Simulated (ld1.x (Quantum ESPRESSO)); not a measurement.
**nobelium: variants of one RRKJ potential**

Base potential:

nobelium (No), norm-conserving RRKJ (Kleinman–Bylander form), made with ld1.x (Quantum ESPRESSO) 7.5 (PBEsol, scalar-relativistic). Core [Xe] 4f14 5d10, reference 5f13 6s2 6p6 6d1 7s2 7p0. Waves: 6p (bound): rc 2.10 bohr; 6d (bound): rc 3.85 bohr; 5f (bound): rc 1.00 bohr; 6s (bound): rc 1.20 bohr. Local part: the s channel. Core correction: a·sin(br)/r model core inside 0.95 bohr. rho0 = 0.01.

Occupied shells without a wave of their own: 7s. They enter only through the test configuration that unscreens the potential, and ld1.x also counts them in the model core charge.

Cutoffs, loose and tight: the cutoffs (Ry, on a coarse ladder) from which the occupation-weighted sum of valence levels, in a spherical-Bessel basis at the reference potential, stays within 10 and 1 mRy of its value at 400 Ry. They do not see the model core or the augmentation charge, which bear on the density cutoff. Test errors are all-electron minus pseudo excitation energies from the reference, over the configurations 5f14 6s2 6p6 6d0 7s2 7p0; 5f14 6s2 6p6 6d0 7s1 7p0; 5f14 6s2 6p6 6d0 7s0 7p0; 5f14 6s2 6p6 6d1 7s0 7p0; 5f14 6s2 6p5 6d0 7s2 7p0; 5f14 6s2 6p6 6d0.5 7s1.5 7p0; 5f14 6s2 6p6 6d0 7s1.5 7p0. A dash means not determined; rows that change the core or the reference have their own tests.

With those shells counted twice in exchange and correlation these files are broken, and their errors move erratically; no question is asked of them.

Cutoffs are not given where the Bessel-basis levels miss the radial ones by over 6 mRy, ghosts where they miss by over 20 mRy; a channel whose overlap is not positive is not tested.

| change | outcome | cutoff, loose | cutoff, tight | bound ghosts | largest test error (meV) |
| --- | --- | --- | --- | --- | --- |
| base | generated | 180 Ry | 260 Ry | none | -1188 |
| reference 5f14 6s2 6p6 6d1 7s1 7p0 | generated | 180 Ry | 260 Ry | none | -421 |
| wave 6d (bound): rc 3.85 bohr becomes 6d (bound): rc 4.38 bohr | generated | 180 Ry | 260 Ry | none | -1215 |
| functional LDA (PZ) | generated | 180 Ry | 260 Ry | none | -1102 |
| fully relativistic | generated | – | – | not determined | -1118 |
| core correction a·sin(br)/r model core inside 0.38 bohr | generated | 180 Ry | 260 Ry | none | -1190 |
| all radii but the core radius scaled by about 0.90 (s 1.08, p 1.88, d 3.44, f 0.90 bohr) | generated | 230 Ry | over 300 Ry | none | -1269 |
| type TM; rho0 0 | generated | 230 Ry | over 300 Ry | none | -1160 |
| wave 6s (bound): rc 1.20 bohr becomes 6s (bound): rc 1.80 bohr | generated, misses its reference levels by 1.34 eV | 180 Ry | 260 Ry | none | -4211 |

Time and hardware: 9 timed runs behind this needed 2.8 to 4.4 s of wall time each (median 2.9 s), on one thread (processor not recorded).
